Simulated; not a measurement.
Ideal-gas functions of `[NH2][Sn]([F])[Cl]` radical at 600 K and 1 bar, from a frequency run at PBE0-D4/def2-TZVP.

Molar mass 189.18 g/mol, point group C1 (symmetry number 1), electronic degeneracy 2, moments of inertia 113.572, 222.903, 279.366 u Å². Harmonic wavenumbers (cm⁻¹, unscaled): 93, 131, 156, 217, 353, 514, 600, 647, 802, 1551, 3507, 3611.

Use S(trans) = R[1.5 ln M + 2.5 ln T − 1.1517]; rotational temperatures θ = 24.2544 K / I; S(rot) = R[ln(√π/σ · √(T³/θAθBθC)) + 1.5]; for each mode x = 1.438777 ν̃/T, S = R[x/(eˣ − 1) − ln(1 − e⁻ˣ)] and H = RT x/(eˣ − 1); 1 cm⁻¹ = 0.0119627 kJ/mol; R = 8.31446 J/(mol·K).

Task: By hand: the entropy, in J/(mol·K).

Result: Translation 188.8. Rotation: θ = 0.2136, 0.1088, 0.0868 K, giving 122.8. Vibration, mode by mode: 20.81, 17.98, 16.54, 13.84, 9.94, 7.08, 5.97, 5.45, 4.05, 0.97, 0.02, 0.01, in all 102.7. Electronic 5.8. Sum 420.1 J/(mol·K).

Task: By hand: H − E and G − E in kJ/mol, counted from the electronic energy.

Result: Zero-point energy ½ × 12182 × 0.0119627 = 72.9; thermal vibration 28.8; translation, rotation and pV give 4 RT = 20.0. H − E = 121.7 kJ/mol, and G − E = 121.7 − 600 × 420.1/1000 = -130.4 kJ/mol.

Vibration gives 24 % of the entropy, 38.8 J/(mol·K) of it from the modes under 150 cm⁻¹: soft modes count most, and the harmonic formula is weakest for them. The sum counts one conformer and one mirror image; others add a mixing term.

Wall times of runs on this molecule (6 atoms): PBE0-D4/def2-TZVP relaxation, 31 s; PBE0-D4/def2-TZVP vibrational analysis, 85 s. They ran on 4 threads of Intel Xeon at 2.8 GHz. The hosts were shared, so the times are rough. The program was a development build.
